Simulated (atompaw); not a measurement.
## PBE PAW (atompaw) dataset for chlorine, non-relativistic all-electron reference.

atompaw 4.2.0.5 was run on this input:

```
Cl 17
GGA-PBE loggrid 1500 logderivrange -4 5 226
3 3 0 0 0 0
3 0 1.75
3 1 5.25
0 0 0
c
c
v
c
v
1
1.50 1.40 1.40 0.85
y
3.5
n
y
2.85
n
custom rrkj gramschmidtortho besselshape
2 0 ultrasoft
1.50
1.05
1.50
1.50
PWSCFOUT
UPFDX 0.0125d0 UPFXMIN -7.d0 UPFZMESH 17.d0
END
```

Command:

```bash
atompaw < Cl.input > Cl.log
```

The program printed (summary file):

```
Completed calculations for Cl (AE)

 Exchange-correlation type: GGA, Perdew-Burke-Ernzerhof

 Radial integration grid is logarithmic
 r0 =   4.7245608E-04 h =   8.0317534E-03   n =      1500 rmax =   8.0000000E+01

 Non-relativistic calculation

 AEatom converged in  33 iterations
   nz     =  17.00
   delta  =       5.416430903236E-17

 All Electron Orbital energies:
  n  l      occupancy      energy
  1  0      2.0000000E+00 -2.0144721E+02
  2  0      2.0000000E+00 -1.8471327E+01
  3  0      1.7500000E+00 -1.5209113E+00
  2  1      6.0000000E+00 -1.4104783E+01
  3  1      5.2500000E+00 -6.4282903E-01

 Total energy
   Total                    :     -919.70590833167773

 ---
 Completed calculations for Cl (SC)

 Exchange-correlation type: GGA, Perdew-Burke-Ernzerhof

 Radial integration grid is logarithmic
 r0 =   4.7245608E-04 h =   8.0317534E-03   n =      1500 rmax =   8.0000000E+01

 Non-relativistic calculation

 SCatom converged in   1 iterations
   nz     =  17.00
   delta  =       3.692047489842E-17

 Valence Electron Orbital energies:
  n  l      occupancy      energy
   3  0      1.7500000E+00 -1.5209113E+00
   3  1      5.2500000E+00 -6.4282903E-01

 Total energy
   Total                    :     -919.70590833288645
   Valence                  :      -78.72813167454649

 PAW parameters:
       lmax =            1
         rc =    1.5008023540904192
        irc =         1005
   rc_shape =    1.4073731453271225
    rc_vloc =    1.4073731453271225
    rc_core =   0.85516535052431086
   Vloc: Non norm-conserving form with l= 2;e=   0.0000E+00
   Projector type: RRKJ pseudization + Gram-Schmidt ortho.
   Bessel compensation charge shape zeroed at   1.4074E+00

 Number of basis functions     4
 No.   n  nodes  l      Energy         Cp coeff         Occ
  1    3    2    0   -0.1520911E+01  0.1000000E+01  0.1750000E+01
  2  999    3    0    0.3500000E+01 -0.5736344E-01  0.0000000E+00
  3    3    1    1   -0.6428290E+00  0.1000000E+01  0.5250000E+01
  4  999    2    1    0.2850000E+01  0.3823006E-01  0.0000000E+00

 Eigenvalues of overlap operator (in the basis of projectors):
    1        8.37821051E-02
    2        8.44700933E-02
    3        2.16581042E+00
    4        3.30310989E+00

 Orbital leakage outside PAW augmentation regions
   orb  is_core?  %out_of_sphere
   1 0    T           0.00
   2 0    T           0.02
   3 0    F          47.08
   2 1    T           0.04
   3 1    F          61.56

 Summary of PAW energies
   Total valence energy     :    -78.72813179601386
   Smooth energy            :     25.61238652273476
   One center               :   -104.34051831874862
   Smooth kinetic           :     12.37358398559053
   Vloc energy              :     -1.98476275960005
   Smooth exch-corr         :    -11.14599513752364
   One-center xc            :    -44.75914689390449
```

The run took about 0.46 s on one core of a shared server CPU.
